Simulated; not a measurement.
Sb36+, configuration [He] 2s2 2p5 3s2 3p3 3d1 (not the ground configuration). Calculated with a radial shooting solver on a logarithmic mesh with Libxc functionals: Dirac Kohn-Sham, PBE, spin-unpolarised, spherical densities, finite nucleus; open shells fill j = l - 1/2 first; Fermi nuclear charge, rms radius 4.6802 fm.

Normalised radial functions P(r) = r R(r) (large component), r in bohr:

r	3p3/2	3d3/2
0.0009808	0.0019	0.0000
0.001247	0.0031	0.0000
0.001572	0.0048	0.0000
0.001999	0.0077	0.0001
0.002541	0.0121	0.0002
0.003205	0.0188	0.0003
0.004074	0.0295	0.0005
0.005179	0.0459	0.0010
0.006531	0.0700	0.0019
0.008303	0.1071	0.0035
0.01056	0.1620	0.0067
0.01331	0.2379	0.0123
0.01692	0.3470	0.0230
0.02134	0.4874	0.0418
0.02713	0.6698	0.0763
0.03449	0.8798	0.1364
0.04349	1.0812	0.2331
0.05529	1.2311	0.3918
0.07029	1.2341	0.6299
0.08864	1.0004	0.9446
0.1127	0.4458	1.3401
0.1433	-0.3908	1.7412
0.1807	-1.2764	2.0215
0.2297	-1.9409	2.0639
0.292	-2.0487	1.7737
0.3682	-1.6032	1.2445
0.4681	-0.8965	0.6584
0.595	-0.3397	0.2463
0.7504	-0.0844	0.0625
0.954	-0.0111	0.0087
1.213	-0.0007	0.0006
1.529	0.0000	0.0000

3p3/2: eigenvalue -2412.1 eV, 1 radial node at r = 0.129 bohr, <r> = 0.287 bohr, 90 % of the charge inside 0.425 bohr. 3d3/2: eigenvalue -2272.0 eV, 0 radial nodes, <r> = 0.249 bohr, 90 % of the charge inside 0.381 bohr.

Time and hardware: the calculation behind this took 0.11 s of wall time on one thread of Arm Neoverse N1. The host was shared with other jobs, which can slow a run.
